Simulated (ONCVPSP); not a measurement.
# aluminium (Al): ONCV pseudisation with PBE, scalar-relativistic reference atom.

```
Element                 : aluminium
Generator               : ONCVPSP 4.0.1
Type                    : optimised norm-conserving Vanderbilt (ONCV)
Functional              : PBE
Relativity              : scalar-relativistic
Frozen core             : [Ne]
Valence charge          : 3
Reference configuration : 3s1 3p2
Partial waves           : 3s: rc 2.25 bohr, ncon 3, nbas 8, qcut 2.6 1/bohr, 3 projectors, debl 3.5 Ha; 3p: rc 2.85 bohr, ncon 4, nbas 8, qcut 2.8 1/bohr, 2 projectors, debl 2.4 Ha; d scattering state at 0.02 Ha: rc 2.60 bohr, ncon 4, nbas 8, qcut 3.1 1/bohr, 3 projectors, debl 3.3 Ha
Local potential         : polynomial inside 1.50 bohr (lpopt 3, dvloc0 1 Ha)
Core correction         : Teter function, fcfact 5.25, rcfact 1
```

All-electron outer shells of the reference configuration (PBE, scalar-relativistic, ld1.x):

```csv
shell,level (eV),outermost node (bohr),outermost maximum (bohr)
2s,-109.98,0.16,0.50
2p,-71.45,–,0.43
3s,-8.57,0.80,2.06
3p,-3.34,0.81,2.58
```

Does the generator finish with these settings?

Yes, a potential is produced and its reference levels are reproduced.

Estimate the cutoffs (Ha) at which the residual kinetic energy of the hardest occupied pseudo-wave falls to 1 and 0.1 mHa per electron.

5.2 Ha and 36 Ha. The cutoffs count occupied waves only; projector 2 of the s channel, the hardest unoccupied one, needs 49 Ha at the loose tolerance.

What does a ghost test show?

No bound ghost flagged; GHOST(+) flagged for s at 256.6 eV.

Which valence shell sets the plane-wave cutoff?

3s: 5 Ha for 1 mHa per electron, against 2 Ha for 3p.

Tests: 3s2 3p1; 3s2 3p0; 3s1 3p0; 3s1 3p1. Which has the largest error in its energy relative to the reference configuration, and how large is it?

3s2 3p0, with -17 meV (all-electron minus pseudo) on +0.62 eV.

Run time: the ONCVPSP run behind this took 3.9 s of wall time on one thread (processor not recorded).
